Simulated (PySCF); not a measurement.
Cl2Cu, doublet, at a GFN2-xTB geometry (such geometries of metal compounds can be far from the true shape); HF/cc-pVDZ (PySCF).

Starting point, a job that works:

Here is a job for PySCF.
```python
from pyscf import gto, scf

mol = gto.Mole()
mol.atom = '''
    Cu    0.000000    0.000000    0.000000
    Cl   -0.000000   -0.000000   -2.034859
    Cl    0.000000    0.000000    2.034859
'''
mol.basis = 'cc-pvdz'
mol.charge = 0
mol.spin = 1
mol.verbose = 4
mol.build()

mf = scf.UHF(mol)
mf.kernel()
```

It converges to -2558.10127 Eh.

Edit:
```diff
 mol.spin = 1
+mol.max_memory = 4
 mol.build()
```

Task: What happens when this is run?

Result: max_memory was typed in GB, but PySCF reads MB. The program accepts it and gives the same energy as the correct input, -2558.10127 Eh, but with so little memory the run takes several times longer.

Edit:
```diff
 mol.charge = 0
-mol.spin = 1
+mol.spin = 3
 mol.build()
```

Task: Predict the outcome of the edited job.

Result: The spin was typed as 3, another state of the same parity. The run ends without an error, but with the wrong result: -2557.83552 Eh against -2558.10127 Eh for the correct input (166.8 kcal/mol). Signs: electrons (alpha, beta) 33, 30 in place of 32, 31; <S^2> 3.78 in place of 0.76.

Edit:
```diff
-mf = scf.UHF(mol)
+mf = scf.RHF(mol)
 mf.kernel()
```

Task: Predict the outcome of the edited job.

Result: A restricted method was typed for an open shell. The run ends without an error, but with the result of another method (restricted open-shell): -2558.09736 Eh against -2558.10127 Eh for the correct input (2.45 kcal/mol). Signs: <S^2> 0.75 in place of 0.76.

Edit:
```diff
 mol.atom = '''
-    Cu    0.000000    0.000000    0.000000
-    Cl   -0.000000   -0.000000   -2.034859
-    Cl    0.000000    0.000000    2.034859
+Cu    0.00000000    0.00000000    0.00000000
+Cl   -0.00000000   -0.00000000   -2.03485924
+Cl    0.00000000    0.00000000
 '''
```

Task: Predict the outcome of the edited job.

Result: The z coordinate of atom 3 was lost. The program stops before any SCF cycle: `ValueError: Coordinates error in Cl    0.00000000    0.00000000`.
